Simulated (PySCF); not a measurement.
PySCF input file for H₃Si, SMILES [SiH3-], charge -1, HF/def2-TZVPD. Geometry: PBE0-D3(BJ)/def2-TZVPD.

```python
import numpy as np
from pyscf import gto, scf, dft, lo
from pyscf.data import radii
from pyscf.prop.polarizability import rks as pol

mol = gto.M(
    atom='''
    Si   -0.00000000    0.00000000   -0.14597214
    H     1.13031148   -0.65258564    0.68120333
    H     0.00000001    1.30517127    0.68120334
    H    -1.13031147   -0.65258563    0.68120335
    ''',
    basis='def2-TZVPD',
    charge=-1,
    spin=0,
    symmetry=True,
    max_memory=1600,
    verbose=4,
)
mf = scf.RHF(mol).density_fit(auxbasis='def2-universal-jkfit')
mf.conv_tol = 1e-10
mf.max_cycle = 100
mf.kernel()
mf.analyze()

# [left out here: the lines that compute and print the populations, bond orders and multipoles]
```

Program output:

```
PySCF version 2.14.0

[INPUT] verbose = 4
[INPUT] num. atoms = 4
[INPUT] num. electrons = 18
[INPUT] charge = -1
[INPUT] spin (= nelec alpha-beta = 2S) = 0
[INPUT] symmetry True subgroup None
[INPUT] Mole.unit = angstrom
[INPUT] Symbol           X                Y                Z      unit          X                Y                Z       unit  Magmom
[INPUT]  1 Si     0.000000000000   0.000000000000  -0.145972140000 AA    0.000000000000   0.000000000000  -0.275847366417 Bohr   0.0
[INPUT]  2 H      1.130311480000  -0.652585640000   0.681203330000 AA    2.135979132652  -1.233208132424   1.287287728842 Bohr   0.0
[INPUT]  3 H      0.000000010000   1.305171270000   0.681203340000 AA    0.000000018897   2.466416245951   1.287287747739 Bohr   0.0
[INPUT]  4 H     -1.130311470000  -0.652585630000   0.681203350000 AA   -2.135979113755  -1.233208113527   1.287287766636 Bohr   0.0

nuclear repulsion = 15.0856466040401
point group symmetry = C3v, use subgroup Cs
symmetry origin: [2.22320719e-09 0.00000000e+00 6.66962167e-09]
symmetry axis x: [ 8.66025406e-01  4.99999996e-01 -8.99505723e-09]
symmetry axis y: [ 1.03865977e-08 -5.54745900e-16  1.00000000e+00]
symmetry axis z: [ 4.99999996e-01 -8.66025406e-01 -5.19329929e-09]
num. orbitals of irrep A' = 45
num. orbitals of irrep A" = 25
number of shells = 30
number of NR pGTOs = 102
number of NR cGTOs = 70
basis = def2-TZVPD
ecp = {}


******** <class 'pyscf.df.df_jk.DFSymAdaptedRHF'> ********
method = DFSymAdaptedRHF
initial guess = minao
damping factor = 0
level_shift factor = 0
DIIS = <class 'pyscf.scf.diis.CDIIS'>
diis_start_cycle = 1
diis_space = 8
diis_damp = 0
SCF conv_tol = 1e-10
SCF conv_tol_grad = None
SCF max_cycles = 100
direct_scf = False
Freeze 0 electrons in irreps []
    18 free electrons in irreps A' A"
Set gradient conv threshold to 1e-05
Initial guess from minao.
******** <class 'pyscf.df.df.DF'> ********
auxbasis = def2-universal-jkfit
init E= -290.205720555629
HOMO (A') = -0.179677273253072  LUMO (A') = 0.0649161904895195  gap/eV = 6.65573
cycle= 1 E= -290.620790504913  delta_E= -0.415  |g|= 0.167  |ddm|= 1.13
HOMO (A') = -0.0389909489593609  LUMO (A') = 0.234294404532818  gap/eV = 7.43647
cycle= 2 E= -290.638772186403  delta_E= -0.018  |g|= 0.0531  |ddm|= 1.05
HOMO (A') = -0.0694275737993451  LUMO (A') = 0.229628595726558  gap/eV = 8.13773
cycle= 3 E= -290.640346350913  delta_E= -0.00157  |g|= 0.0168  |ddm|= 0.279
HOMO (A') = -0.0671785762991064  LUMO (A') = 0.229677458379347  gap/eV = 8.07786
cycle= 4 E= -290.640602423009  delta_E= -0.000256  |g|= 0.00502  |ddm|= 0.144
HOMO (A') = -0.0668058027352938  LUMO (A') = 0.229650052595503  gap/eV = 8.06697
cycle= 5 E= -290.640635938292  delta_E= -3.35e-05  |g|= 0.00155  |ddm|= 0.0421
HOMO (A') = -0.0667698032940152  LUMO (A') = 0.229620214194778  gap/eV = 8.06518
cycle= 6 E= -290.640641090349  delta_E= -5.15e-06  |g|= 0.000301  |ddm|= 0.0189
HOMO (A') = -0.0667852224024017  LUMO (A') = 0.22961518127919  gap/eV = 8.06547
cycle= 7 E= -290.640641326098  delta_E= -2.36e-07  |g|= 7.45e-05  |ddm|= 0.00531
HOMO (A') = -0.0667918140035475  LUMO (A') = 0.229613069930336  gap/eV = 8.06559
cycle= 8 E= -290.640641338563  delta_E= -1.25e-08  |g|= 1.32e-05  |ddm|= 0.00113
HOMO (A') = -0.0667909315038262  LUMO (A') = 0.229613256389143  gap/eV = 8.06557
cycle= 9 E= -290.640641338858  delta_E= -2.95e-10  |g|= 3.31e-06  |ddm|= 0.000108
HOMO (A') = -0.0667908339224841  LUMO (A') = 0.229613356985958  gap/eV = 8.06557
cycle= 10 E= -290.640641338875  delta_E= -1.71e-11  |g|= 6.29e-07  |ddm|= 2.73e-05
HOMO (A') = -0.0667907787889828  LUMO (A') = 0.229613347249009  gap/eV = 8.06557
Extra cycle  E= -290.640641338876  delta_E= -1.48e-12  |g|= 2.62e-07  |ddm|= 4.83e-06
converged SCF energy = -290.640641338876
**** SCF Summaries ****
Total Energy =                        -290.640641338876492
Nuclear Repulsion Energy =              15.085646604040083
One-electron Energy =                 -436.963474600961490
Two-electron Energy =                  131.237186658044891
Two-electron Coulomb Energy =          152.770342394402547
DFT Exchange-Correlation Energy =      -21.533155736357656
HOMO-LUMO gap [eV] =                     8.065567091540519
Wave-function symmetry = A'
occupancy for each irrep:     A'   A"
                               7    2
**** MO energy ****
MO #1 (A' #1), energy= -68.5164751777843 occ= 2
MO #2 (A' #2), energy= -5.86449400010446 occ= 2
MO #3 (A' #3), energy= -3.96926633209314 occ= 2
MO #4 (A" #1), energy= -3.96926633208876 occ= 2
MO #5 (A' #4), energy= -3.96856441452697 occ= 2
MO #6 (A' #5), energy= -0.453570057038373 occ= 2
MO #7 (A' #6), energy= -0.218061838196897 occ= 2
MO #8 (A" #2), energy= -0.218061838411733 occ= 2
MO #9 (A' #7), energy= -0.0667907787889828 occ= 2
MO #10 (A' #8), energy= 0.229613347249009 occ= 0
MO #11 (A' #9), energy= 0.294211339186223 occ= 0
MO #12 (A" #3), energy= 0.294211339190366 occ= 0
MO #13 (A' #10), energy= 0.314297204551561 occ= 0
MO #14 (A' #11), energy= 0.315539060594782 occ= 0
MO #15 (A" #4), energy= 0.315539060584257 occ= 0
MO #16 (A' #12), energy= 0.330970777163222 occ= 0
MO #17 (A" #5), energy= 0.330970777156561 occ= 0
MO #18 (A' #13), energy= 0.360389976651939 occ= 0
MO #19 (A' #14), energy= 0.442325041458597 occ= 0
MO #20 (A" #6), energy= 0.442325041566374 occ= 0
MO #21 (A' #15), energy= 0.464981899330109 occ= 0
MO #22 (A" #7), energy= 0.510261197395251 occ= 0
MO #23 (A' #16), energy= 0.51026119751541 occ= 0
MO #24 (A' #17), energy= 0.524843247872051 occ= 0
MO #25 (A" #8), energy= 0.527819914950178 occ= 0
MO #26 (A' #18), energy= 0.559555456884501 occ= 0
MO #27 (A" #9), energy= 0.559555456745761 occ= 0
MO #28 (A' #19), energy= 0.677217813794281 occ= 0
MO #29 (A" #10), energy= 0.677217813915105 occ= 0
MO #30 (A' #20), energy= 0.690873379783355 occ= 0
MO #31 (A' #21), energy= 0.75966948427876 occ= 0
MO #32 (A" #11), energy= 0.759669484364052 occ= 0
MO #33 (A' #22), energy= 0.784484892880665 occ= 0
MO #34 (A" #12), energy= 0.784484892824303 occ= 0
MO #35 (A' #23), energy= 0.786403187263576 occ= 0
MO #36 (A' #24), energy= 0.851837577253256 occ= 0
MO #37 (A' #25), energy= 0.95730570960008 occ= 0
MO #38 (A' #26), energy= 1.01174773977781 occ= 0
MO #39 (A" #13), energy= 1.01174774021816 occ= 0
MO #40 (A' #27), energy= 1.47152407741584 occ= 0
MO #41 (A" #14), energy= 1.47321882343772 occ= 0
MO #42 (A' #28), energy= 1.47943639040929 occ= 0
MO #43 (A" #15), energy= 1.47943639030777 occ= 0
MO #44 (A' #29), energy= 1.55931907975975 occ= 0
MO #45 (A" #16), energy= 1.55931907980683 occ= 0
MO #46 (A' #30), energy= 1.58522854873837 occ= 0
MO #47 (A' #31), energy= 1.59392002548842 occ= 0
MO #48 (A" #17), energy= 1.5939200253441 occ= 0
MO #49 (A' #32), energy= 1.6483442234575 occ= 0
MO #50 (A" #18), energy= 1.65930713342797 occ= 0
MO #51 (A' #33), energy= 1.65930713423271 occ= 0
MO #52 (A' #34), energy= 1.9481945963074 occ= 0
MO #53 (A' #35), energy= 1.99419791635344 occ= 0
MO #54 (A" #19), energy= 1.99419791652834 occ= 0
MO #55 (A" #20), energy= 2.29677216643457 occ= 0
MO #56 (A' #36), energy= 2.30458200740167 occ= 0
MO #57 (A" #21), energy= 2.30458200850219 occ= 0
MO #58 (A' #37), energy= 2.45963890154652 occ= 0
MO #59 (A' #38), energy= 2.53764975399592 occ= 0
MO #60 (A" #22), energy= 2.53764975609794 occ= 0
MO #61 (A' #39), energy= 2.79461489684129 occ= 0
MO #62 (A" #23), energy= 3.01132134863544 occ= 0
MO #63 (A' #40), energy= 3.01132134963311 occ= 0
MO #64 (A' #41), energy= 3.34550975480043 occ= 0
MO #65 (A' #42), energy= 3.38075640895197 occ= 0
MO #66 (A" #24), energy= 3.38075640933575 occ= 0
MO #67 (A' #43), energy= 7.04897956060667 occ= 0
MO #68 (A' #44), energy= 7.06304436939807 occ= 0
MO #69 (A" #25), energy= 7.06304436949762 occ= 0
MO #70 (A' #45), energy= 11.0147072534326 occ= 0
 ** Mulliken pop on meta-lowdin orthogonal AOs  **
 ** Mulliken pop  **
pop of  0 Si 1s           2.00000
pop of  0 Si 2s           1.99995
pop of  0 Si 3s           1.41187
pop of  0 Si 4s           0.01083
pop of  0 Si 5s           0.00078
pop of  0 Si 6s           0.00022
pop of  0 Si 2px          1.99999
pop of  0 Si 2py          1.99999
pop of  0 Si 2pz          1.99999
pop of  0 Si 3px          0.72371
pop of  0 Si 3py          0.72371
pop of  0 Si 3pz          1.45342
pop of  0 Si 4px          0.00090
pop of  0 Si 4py          0.00090
pop of  0 Si 4pz          0.03418
pop of  0 Si 5px          0.00107
pop of  0 Si 5py          0.00107
pop of  0 Si 5pz          0.00265
pop of  0 Si 6px          0.00000
pop of  0 Si 6py          0.00000
pop of  0 Si 6pz          0.00002
pop of  0 Si 3dxy         0.00544
pop of  0 Si 3dyz         0.00871
pop of  0 Si 3dz^2        0.00047
pop of  0 Si 3dxz         0.00871
pop of  0 Si 3dx2-y2      0.00544
pop of  0 Si 4dxy         0.00014
pop of  0 Si 4dyz         0.00020
pop of  0 Si 4dz^2        0.00060
pop of  0 Si 4dxz         0.00020
pop of  0 Si 4dx2-y2      0.00014
pop of  0 Si 5dxy         0.00057
pop of  0 Si 5dyz         0.00089
pop of  0 Si 5dz^2        0.00019
pop of  0 Si 5dxz         0.00089
pop of  0 Si 5dx2-y2      0.00057
pop of  0 Si 4f-3         0.00049
pop of  0 Si 4f-2         0.00018
pop of  0 Si 4f-1         0.00007
pop of  0 Si 4f+0         0.00057
pop of  0 Si 4f+1         0.00007
pop of  0 Si 4f+2         0.00018
pop of  0 Si 4f+3         0.00000
pop of  1 H 1s            1.19016
pop of  1 H 2s            0.00068
pop of  1 H 3s            0.00170
pop of  1 H 2px           0.00072
pop of  1 H 2py           0.00024
pop of  1 H 2pz           0.00162
pop of  1 H 3px           0.00172
pop of  1 H 3py           0.00062
pop of  1 H 3pz           0.00256
pop of  2 H 1s            1.19016
pop of  2 H 2s            0.00068
pop of  2 H 3s            0.00170
pop of  2 H 2px           0.00000
pop of  2 H 2py           0.00096
pop of  2 H 2pz           0.00162
pop of  2 H 3px           0.00007
pop of  2 H 3py           0.00227
pop of  2 H 3pz           0.00256
pop of  3 H 1s            1.19016
pop of  3 H 2s            0.00068
pop of  3 H 3s            0.00170
pop of  3 H 2px           0.00072
pop of  3 H 2py           0.00024
pop of  3 H 2pz           0.00162
pop of  3 H 3px           0.00172
pop of  3 H 3py           0.00062
pop of  3 H 3pz           0.00256
 [note: PySCF takes these on meta-Lowdin orbitals]
 ** Mulliken atomic charges  **
charge of    0Si =     -0.39995
charge of    1H =     -0.20002
charge of    2H =     -0.20002
charge of    3H =     -0.20002

WARN: System has nonzero charge -1; the dipole moment is origin-dependent.
Location of origin: [0. 0. 0.]

Dipole moment(X, Y, Z, Debye): -0.00000, -0.00000,  0.53773
Mulliken charges [-0.7296 -0.0901 -0.0901 -0.0901] spin [0. 0. 0. 0.]
lowdin charges [-0.0337 -0.3221 -0.3221 -0.3221] spin [0. 0. 0. 0.]
meta_lowdin charges [-0.4 -0.2 -0.2 -0.2] spin [0. 0. 0. 0.]
IAO charges [-0.3218 -0.2261 -0.2261 -0.2261] spin [0. 0. 0. 0.]
bond order Si1-H2: Mayer 1.151, Wiberg (Lowdin) 1.239
bond order Si1-H3: Mayer 1.151, Wiberg (Lowdin) 1.239
bond order H2-H3: Mayer -0.027, Wiberg (Lowdin) 0.195
bond order Si1-H4: Mayer 1.151, Wiberg (Lowdin) 1.239
bond order H2-H4: Mayer -0.027, Wiberg (Lowdin) 0.195
bond order H3-H4: Mayer -0.027, Wiberg (Lowdin) 0.195
dipole / D [ 0.     -0.      0.5377] traceless quadrupole (Buckingham) / D A [[ 2.1686  0.     -0.    ]
 [ 0.      2.1686  0.    ]
 [-0.      0.     -4.3372]]
ESP charges [-0.9249 -0.0233 -0.0285 -0.0233]
Isotropic polarizability 63.0326536662
Polarizability anisotropy 13.9765919087
```

Self-consistency was reached.
